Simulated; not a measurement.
Calculated with an electronic-structure code (gas phase, PBE0-D4/def2-TZVP geometries, no zero-point term in ΔE). CBS: MP2 limit from def2 TZ/QZ plus the TZ coupled-cluster correction, frozen cores. DFT in def2-TZVPP. B3LYP here is the variant with VWN-RPA as its local correlation; programs differ in this. One conformer a species, not always the lowest.

`F[SiH]([SiH3])C[SiH3]` → `C[SiH2][SiH2][SiH2]F`  (isomerisation)

| level | ΔE (kcal/mol) | difference from CCSD(T)/CBS |
| --- | --- | --- |
| PBE-D4 | -1.9 | -3.1 |
| r2SCAN-D4 | -0.1 | -1.3 |
| PBE0-D4 | -1.1 | -2.3 |
| B3LYP-D4 | 0.4 | -0.8 |
| ωB97X-V | 0.9 | -0.3 |
| ωB97M-V | 2.1 | 0.9 |
| B2PLYP | 0.8 | -0.4 |
| PBE | -2.2 | -3.4 |
| r2SCAN | -0.2 | -1.4 |
| PBE0 | -1.4 | -2.6 |
| B3LYP | -0.3 | -1.5 |
| HF/def2-TZVPP | 2.0 | 0.8 |
| MP2/def2-TZVPP | 2.3 | 1.1 |
| SCS-MP2/def2-TZVPP | 2.4 | 1.2 |
| CCSD/def2-TZVPP | 1.4 | 0.2 |
| CCSD(T)/def2-TZVPP | 1.3 | 0.1 |
| HF/def2-QZVPP | 2.1 | 0.9 |
| MP2/def2-QZVPP | 2.3 | 1.1 |
| SCS-MP2/def2-QZVPP | 2.4 | 1.2 |
| HF/CBS(def2) | 2.2 | 1.0 |
| MP2/CBS(def2) | 2.2 | 1.0 |
| CCSD/CBS(def2) | 1.3 | 0.1 |
| CCSD(T)/CBS | 1.2 | 0 |

Largest T1 diagnostic among the species: 0.012.

From PBE to PBE0 (25 % exact exchange), in def2-TZVPP and without D4, ΔE moves by +0.9 kcal/mol.

CCSD(T)/CBS has its own doubt, a few kJ/mol and more with outer-core shells, so smaller differences from it don't rank the levels.

Wall-clock times of runs on species here (14 atoms): PBE0-D4/def2-TZVPP single point (2 runs), 2.1 s each; r2SCAN-D4/def2-TZVPP single point (2 runs), 2.6 to 2.9 s each; MP2/def2-QZVPP single point (2 runs), 3.8 to 7.5 s each; PBE0-D4/def2-TZVP relaxation (2 runs), 18 to 36 s each. They ran on one NVIDIA H100 GPU, with 2 threads of AMD EPYC 7R13. The hosts and some GPUs were shared, and the program was a development build.
